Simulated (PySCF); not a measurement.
GeI, charge +1, singlet, at a GFN2-xTB geometry (a state made from the parent by changing its charge) (core potentials on I).

Input for PySCF:
```python
from pyscf import gto, scf, dft, solvent

mol = gto.Mole()
mol.atom = '''
    Ge   -0.000000   -0.000000   -1.525122
    I     0.000000    0.000000    0.920829
'''
mol.basis = 'def2-svp'
mol.ecp = {'I': 'def2-svp'}
mol.charge = 1
mol.spin = 0
mol.verbose = 4
mol.build()

mf = dft.RKS(mol)
mf.xc = 'm062x'
mf = mf.PCM()
mf.with_solvent.method = 'IEF-PCM'
mf.with_solvent.eps = 19.264
mf.with_solvent.r_probe = 0.5
mf.kernel()
```

Problem. What does this run give for the nuclear repulsion energy, HOMO-LUMO gap, HOMO energy, total energy, Mulliken (on the basis functions themselves) charges in atom order, number of basis functions?

Solution. 
The nuclear repulsion energy is 173.0786 Eh and the HOMO-LUMO gap is 7.01 eV. The HOMO energy is -11.25 eV, the total energy comes out as -2374.178242 Ha and the Mulliken (on the basis functions themselves) charges in atom order is Ge1 0.88, I2 0.12. The number of basis functions is 58.
